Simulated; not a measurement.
**Ligand exchange: C2H7AlO + InH2(SH) → C2H7AlS + InH2(OH)**

Species: C2H7AlO `C[CH2][AlH][OH]`, singlet; InH2(SH), singlet; C2H7AlS `C[CH2][AlH][SH]`, singlet; InH2(OH), singlet. The partners trade OH for SH: Al–OH and In–SH bonds give way to Al–SH and In–OH.

Shapes, held fixed at every level: PBE0-D4/def2-TZVP. Flexible molecules stand in one conformer, not always the lowest. Programs: an electronic-structure code. The zero-point and thermal change to 298 K, harmonic and unscaled (PBE0-D4/def2-TZVP), is -0.5 kJ/mol.

```tsv
level	kind	ΔH(298 K) (kJ/mol)	less CCSD(T)/def2-TZVPP	core time (sum over the molecules)
SPW92/def2-TZVPP	LDA	+76.7	-2.4	12 s
PBE-D4/def2-TZVPP	GGA	+71.4	-7.7	23 s
wB97M-V/def2-TZVPP	range-separated hybrid	+80.3	+1.2	93 s
B2PLYP/def2-TZVPP	double hybrid	+81.0	+1.9	45 s
CCSD(T)/def2-SVP	coupled cluster or CI	+81.6	+2.5	25 s
CCSD/def2-SVP	coupled cluster or CI	+83.6	+4.5	–
CCSD(T)/def2-TZVPP	coupled cluster or CI	+79.1	0.0	9.7 min
```

The highest level, CCSD(T)/def2-TZVPP, gives ΔH(298 K) = +79.1 kJ/mol; the levels span +71.4 to +83.6. The column of differences is taken from that level and isn't an error. No measured value is set beside it here. For atoms past krypton def2 sets carry core potentials with scalar relativity. Correlated rows may include outer-core shells of In, which these sets cover unevenly. Core time is wall time times threads, on shared x86 and Arm servers, and rough.

Cost: 28 timed runs behind this (inputs of 5 to 11 atoms) needed 0.6 s to 6.4 min of wall time each (median 4.2 s), on 2 threads of AMD EPYC 7R13 (where recorded). Among them: PBE-D4/def2-TZVPP single point (4 runs), 1 to 7 s each; PBE0-D4/def2-TZVP vibrational analysis (4 runs), 24 s to 6.4 min each. Each time covers all that its run computed. Some hosts were shared, and the program was a development build.
